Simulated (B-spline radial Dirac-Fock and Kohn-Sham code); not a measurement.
Calculated with a radial B-spline solver, using Dirac-Fock energy differences between relaxed states, corrected for Breit and QED terms. Free neutral atoms.

Q: Order these X-ray lines by photon energy, lowest first.
A. Ra Lα2
B. Hf Lβ1
C. W Lβ1
D. Rn Lℓ
E. Dy Lγ5
F. Np Lγ5

A: E (8159.3 eV), B (9022.2 eV), C (9671.9 eV), D (10128.1 eV), A (12194.1 eV), F (20092.2 eV).
